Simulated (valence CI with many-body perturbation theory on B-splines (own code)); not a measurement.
## Forbidden lines of Mt CV

Level of theory: configuration interaction combined with many-body perturbation theory (CI+MBPT): three valence electrons over a frozen Dirac-Fock core [He], a basis of 11 s, 11 p, 9 d, 7 f, 5 g, 2 h, 1 i functions for each j, with the one-electron correlation potential Σ1, the two-electron term Σ2, the three-electron term Σ3, Breit, model QED; selected CI, second order for the rest (own B-spline code, finite nucleus).

No measured spectrum was set against this ion. As an estimate, large intervals hold to a few tenths of a per cent, small ones and those within an open d or f shell to about a per cent.

Lines 1 to 46 of 46 in falling wavelength, among levels below 40686 eV, chosen from the decays that carry over 1 % of a level's rate. Wavelengths and rates use the calculated energies. Electric multipoles are in the length gauge, E1 and E2 with the static RPA response of the core. Weak lines are less certain than strong ones. Lines between different terms over intervals too small for the method are left out, as are lines whose strength nearly cancels. The highest levels of a list are the least certain.

Levels are named by their leading jj configuration (3d3/2^4 stands for four electrons in 3d with j = 3/2), which in mixed levels can hold well under half, so a name can repeat and another be missing. Letters in brackets count levels of one name in rising energy.

| λ vac (nm) | Upper | Lower | Type | A (s⁻¹) | Branch % |
| --- | --- | --- | --- | --- | --- |
| 0.1284 | (2s 2p1/2 2p3/2) J=3/2 [a] | (2s 2p1/2^2) J=1/2 | M1 | 4.18e+12 | 36.5 |
| 0.1279 | (2s 2p1/2 2p3/2) J=5/2 | (2s 2p1/2^2) J=1/2 | E2 | 1.50e+11 | 75.5 |
| 0.1262 | (2s 2p3/2^2) J=5/2 | (2s 2p1/2 2p3/2) J=5/2 | M1 | 3.45e+12 | 1.6 |
| 0.1261 | (2s^2 2p3/2) J=3/2 | (2s^2 2p1/2) J=1/2 | M1 | 3.62e+12 | 38.0 |
| 0.1261 | (2s^2 2p3/2) J=3/2 | (2s^2 2p1/2) J=1/2 | E2 | 1.95e+11 | 2.0 |
| 0.1257 | (2s 2p3/2^2) J=5/2 | (2s 2p1/2 2p3/2) J=3/2 [a] | M1 | 2.66e+12 | 1.2 |
| 0.1215 | (2s 2p1/2 2p3/2) J=5/2 | (2s^2 2p1/2) J=1/2 | M2 | 3.74e+10 | 18.8 |
| 0.1124 | (2s 2p1/2 4f5/2) J=7/2 | (2s 2p1/2 3p1/2) J=3/2 | E2 | 1.84e+13 | 1.0 |
| 0.06568 | (2s 2p1/2 3p1/2) J=1/2 [a] | (2s 2p1/2 2p3/2) J=3/2 [a] | E2 | 2.03e+13 | 1.6 |
| 0.06550 | (2s^2 3p1/2) J=1/2 | (2s^2 2p3/2) J=3/2 | E2 | 2.61e+13 | 23.0 |
| 0.06550 | (2s^2 3p1/2) J=1/2 | (2s^2 2p3/2) J=3/2 | M1 | 4.00e+12 | 3.5 |
| 0.05723 | (2s 2p1/2 3p3/2) J=5/2 | (2s 2p1/2 2p3/2) J=3/2 [b] | E2 | 4.18e+12 | 2.7 |
| 0.05717 | (2p1/2^2 3p3/2) J=3/2 | (2p1/2^2 2p3/2) J=3/2 | E2 | 1.57e+13 | 1.2 |
| 0.05685 | (2s 2p1/2 3p3/2) J=5/2 | (2s 2p1/2 2p3/2) J=5/2 | E2 | 9.09e+12 | 6.0 |
| 0.05684 | (2s 2p1/2 3p3/2) J=3/2 [a] | (2s 2p1/2 2p3/2) J=3/2 [a] | E2 | 1.18e+13 | 2.2 |
| 0.05678 | (2s^2 3p3/2) J=3/2 | (2s^2 2p3/2) J=3/2 | E2 | 1.63e+13 | 9.0 |
| 0.05675 | (2s 2p1/2 3p3/2) J=5/2 | (2s 2p1/2 2p3/2) J=3/2 [a] | E2 | 1.77e+12 | 1.2 |
| 0.04189 | (2s 2p1/2 4p3/2) J=5/2 | (2s 2p1/2 2p3/2) J=5/2 | E2 | 3.61e+12 | 1.2 |
| 0.04185 | (2s^2 4p3/2) J=3/2 | (2s^2 2p3/2) J=3/2 | E2 | 6.50e+12 | 2.5 |
| 0.04155 | (2s 2p1/2 4f7/2) J=7/2 [a] | (2s 2p1/2 2p3/2) J=3/2 [b] | E2 | 1.86e+13 | 1.1 |
| 0.04150 | (2s 2p1/2 4f7/2) J=5/2 | (2s 2p1/2 2p3/2) J=1/2 | E2 | 4.75e+13 | 2.7 |
| 0.04150 | (2s 2p1/2 4f7/2) J=7/2 [b] | (2s 2p1/2 2p3/2) J=3/2 [b] | E2 | 4.06e+13 | 2.3 |
| 0.04130 | (2s 2p1/2 4f7/2) J=7/2 [a] | (2s 2p1/2 2p3/2) J=3/2 [a] | E2 | 5.42e+13 | 3.1 |
| 0.04130 | (2s 2p1/2 4f7/2) J=9/2 | (2s 2p1/2 2p3/2) J=5/2 | E2 | 7.35e+13 | 4.2 |
| 0.04125 | (2s^2 4f7/2) J=7/2 | (2s^2 2p3/2) J=3/2 | E2 | 7.33e+13 | 4.2 |
| 0.03940 | (2s 2p1/2 3p3/2) J=3/2 [a] | (2s 2p1/2^2) J=1/2 | E2 | 7.53e+12 | 1.4 |
| 0.03936 | (2s 2p1/2 3p3/2) J=5/2 | (2s 2p1/2^2) J=1/2 | E2 | 1.59e+13 | 10.4 |
| 0.03916 | (2s^2 3p3/2) J=3/2 | (2s^2 2p1/2) J=1/2 | E2 | 2.08e+13 | 11.5 |
| 0.03916 | (2s^2 3p3/2) J=3/2 | (2s^2 2p1/2) J=1/2 | M1 | 2.66e+12 | 1.5 |
| 0.03868 | (2s 2p1/2 3d3/2) J=3/2 [a] | (2s^2 2p1/2) J=1/2 | E2 | 4.52e+13 | 1.5 |
| 0.03864 | (2s 2p1/2 3d3/2) J=5/2 | (2s^2 2p1/2) J=1/2 | E2 | 1.32e+14 | 8.6 |
| 0.03862 | (2p1/2^2 3d3/2) J=3/2 | (2s 2p1/2^2) J=1/2 | E2 | 1.72e+14 | 10.3 |
| 0.03789 | (2s 2p1/2 3d5/2) J=5/2 [b] | (2s^2 2p1/2) J=1/2 | E2 | 1.78e+14 | 2.2 |
| 0.03788 | (2p1/2^2 3d5/2) J=5/2 | (2s 2p1/2^2) J=1/2 | E2 | 1.72e+14 | 2.2 |
| 0.03788 | (2s 2p1/2 3d5/2) J=3/2 | (2s^2 2p1/2) J=1/2 | E2 | 2.12e+14 | 2.7 |
| 0.03156 | (2s 2p1/2 4p3/2) J=5/2 | (2s 2p1/2^2) J=1/2 | E2 | 8.14e+12 | 2.8 |
| 0.03142 | (2s^2 4p3/2) J=3/2 | (2s^2 2p1/2) J=1/2 | E2 | 9.83e+12 | 3.8 |
| 0.03135 | (2s 2p1/2 4f5/2) J=5/2 [a] | (2s 2p1/2^2) J=1/2 | E2 | 2.87e+13 | 1.6 |
| 0.03131 | (2s 2p1/2 4f5/2) J=5/2 [b] | (2s 2p1/2^2) J=1/2 | E2 | 3.82e+13 | 2.1 |
| 0.03131 | (2s 2p1/2 4f5/2) J=3/2 | (2s 2p1/2^2) J=1/2 | E2 | 6.62e+13 | 3.5 |
| 0.03118 | (2s^2 4f5/2) J=5/2 | (2s^2 2p1/2) J=1/2 | E2 | 5.09e+13 | 2.7 |
| 0.03113 | (2s 2p1/2 4d3/2) J=5/2 | (2s^2 2p1/2) J=1/2 | E2 | 3.38e+13 | 3.1 |
| 0.03112 | (2p1/2^2 4d3/2) J=3/2 | (2s 2p1/2^2) J=1/2 | E2 | 4.19e+13 | 3.6 |
| 0.03092 | (2s 2p1/2 4d5/2) J=5/2 [b] | (2s^2 2p1/2) J=1/2 | E2 | 4.28e+13 | 1.2 |
| 0.03092 | (2s 2p1/2 4d5/2) J=3/2 | (2s^2 2p1/2) J=1/2 | E2 | 6.09e+13 | 1.8 |
| 0.03092 | (2p1/2^2 4d5/2) J=5/2 | (2s 2p1/2^2) J=1/2 | E2 | 4.90e+13 | 1.5 |

Timing: the calculation behind this needed 92 s of wall time on one thread of Intel Xeon Platinum 8488C (Sapphire Rapids). The host was shared, so the time is rough.
